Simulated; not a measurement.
Fractional charge and spin in the 6p shell of radon: the spin-up occupation runs from 2 to 3 and the spin-down occupation from 2 to 3; the fullest corner is Rn, [Hg] 6p(up 3, down 3). Calculated with a radial shooting solver on a logarithmic mesh with Libxc functionals: scalar-relativistic Kohn-Sham, r2SCAN, spin-polarised, spherical densities, finite nucleus; meta-GGA in the generalised Kohn-Sham scheme; Fermi nuclear charge, rms radius of each element as measured or else 0.836 A^(1/3) + 0.57 fm. Energy (eV) above the fullest corner. The planes named below are the two flat planes that join the four corners, with an edge along up + down = one added electron.

down \ up       2     2.5       3
2          32.778  21.253  11.867
2.5        21.253  12.085   4.964
3          11.867   4.964   0.000

Corners above the fullest one (they belong to Rn+ and the next ion): (up 3, down 2) 11.867 eV, (up 2, down 3) 11.867 eV, (up 2, down 2) 32.778 eV. With half an added electron in each spin the energy lies 0.218 eV from the planes, and with half an added electron in spin up alone -1.070 eV. The planes are only a guide here: the flat-plane condition holds for ground states with one frontier orbital, while this shell is degenerate and averaged over m.

Run times: 6 timed runs behind this needed 0.52 to 0.64 s of wall time each (median 0.59 s), on one thread (processor not recorded).
